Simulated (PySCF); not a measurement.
# A survey of ³¹P NMR shifts

- PBE0/pcSseg-1 with gauge-including orbitals
- GFN2-xTB geometry
- run in PySCF
- single conformer, no relativistic terms, no solvent model, averaged over atoms made equivalent by symmetry, fast rotation or ring inversion

Shieldings were converted by a linear fit to measured shifts: ³¹P: δ = 270.09 − 0.828σ (rms 18.1 ppm, 64 shifts vs H3PO4, solution or neat liquid). Occasional misses reach two or three times the rms, and more in compound classes unlike the fitted ones.

Task: Give the ³¹P shifts of `O=P1(CO)CCOCC1`.

Result: 
| compound | environment | δ (ppm) |
| --- | --- | --- |
| O=P1(CO)CCOCC1 | phosphorus bonded to 3 C, O, in a 6-membered ring | 10.0 |

Task: Order these by ³¹P shift, lowest first.
A. CC1=C(F)[P@@]1(C)=O
B. O=[P@@H]1CCC=C1F
C. c1cscp1

Result: A (-43.0 ppm, phosphorus bonded to 3 C, O, in a 3-membered ring), B (-2.0 ppm, phosphorus bonded to 2 C, O, H, in a 5-membered ring), C (194.8 ppm, phosphorus bonded to 2 C, in a 5-membered ring).

Timing: 4 timed runs behind this (PBE0/pcSseg-1 NMR shielding; inputs of 8 to 20 atoms) took 7.8 to 67 s of wall time each, on one thread of Arm Neoverse V1 or Arm Neoverse V2 (where recorded). Some hosts were shared with other jobs, which can slow a run.
